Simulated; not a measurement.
Bond length: PBE against PBE0 for 8 species with Si–H bonds (Å; each level at its own relaxed geometries; where no basis is named, def2-TZVP; DFT functionals carry a dispersion term only where D3 is named).

```
species                                               quantity    PBE
----------------------------------------------  --------------  -----
C2H6F2Si (SMILES C[SiH2]C(F)F), singlet         mean Si–H bond  1.496
C3H8Si2, C1C[Si][SiH2]C1 (C1), singlet          mean Si–H bond  1.506
H8O2Si3 (SMILES O[SiH2][SiH2][SiH2]O), singlet  mean Si–H bond  1.500
C2H10Si2 (SMILES C[SiH2]C[SiH3]), singlet       mean Si–H bond  1.498
C3H8Si (SMILES C/C=C\[SiH3]), singlet           mean Si–H bond  1.497
CH7ClSi2 (SMILES C[Si@H]([SiH3])Cl), singlet    mean Si–H bond  1.497
H5NSi2, N1[SiH2][SiH2]1 (C2v), singlet          mean Si–H bond  1.498
C2H8OSi2 (SMILES [SiH3][SiH]1COC1), singlet     mean Si–H bond  1.499
```

### Question
In which direction, and by how much, should these PBE values differ from PBE0?

### Answer
Over these rows PBE lies above PBE0 in 8 and below it in 0. Mean signed difference +0.010 Å (median +0.009), mean absolute 0.010 Å. Range: +0.009 (C2H6F2Si (SMILES C[SiH2]C(F)F), singlet) to +0.011 (C3H8Si2, C1C[Si][SiH2]C1 (C1), singlet); nearest: C2H6F2Si (SMILES C[SiH2]C(F)F), singlet; C2H10Si2 (SMILES C[SiH2]C[SiH3]), singlet; C3H8Si (SMILES C/C=C\[SiH3]), singlet; CH7ClSi2 (SMILES C[Si@H]([SiH3])Cl), singlet.

| species | quantity | PBE | PBE0 | PBE − PBE0 |
|---|---|---|---|---|
| C2H6F2Si (SMILES C[SiH2]C(F)F), singlet | mean Si–H bond | 1.496 | 1.487 | +0.009 |
| C2H10Si2 (SMILES C[SiH2]C[SiH3]), singlet | mean Si–H bond | 1.498 | 1.489 | +0.009 |
| C3H8Si (SMILES C/C=C\[SiH3]), singlet | mean Si–H bond | 1.497 | 1.488 | +0.009 |
| CH7ClSi2 (SMILES C[Si@H]([SiH3])Cl), singlet | mean Si–H bond | 1.497 | 1.488 | +0.009 |
| H8O2Si3 (SMILES O[SiH2][SiH2][SiH2]O), singlet | mean Si–H bond | 1.500 | 1.490 | +0.010 |
| H5NSi2, N1[SiH2][SiH2]1 (C2v), singlet | mean Si–H bond | 1.498 | 1.487 | +0.010 |
| C2H8OSi2 (SMILES [SiH3][SiH]1COC1), singlet | mean Si–H bond | 1.499 | 1.489 | +0.010 |
| C3H8Si2, C1C[Si][SiH2]C1 (C1), singlet | mean Si–H bond | 1.506 | 1.495 | +0.011 |

PBE0 is itself an approximate functional, so these are differences between two approximations. How the rows were picked: each rests on the lowest structure that PBE0 found for a species, here main-group singlets alone whose bonds of this kind lie within 0.06 Å of each other, and only if it has the bonds drawn (isomer and cluster sets apart). 230 such values of this class stand on points that pass the checks (modes over 15 cm⁻¹, clear bonding, no singlet with degenerate open orbitals and, where defined, T1 under 0.022 for singlets or 0.03 for open shells and <S²> within 0.1 of the pure value); species with a large T1 in CCSD(T) are not taken. For 220 of them PBE reaches like points (same bonds, angles within 12°, torsions within 30°, angle sums at three-coordinate atoms within 8°) that pass too; the other 10 are left out, so the spread may be understated. These 8, one a species, are a random draw from those not tabulated elsewhere. Differences are taken before rounding.
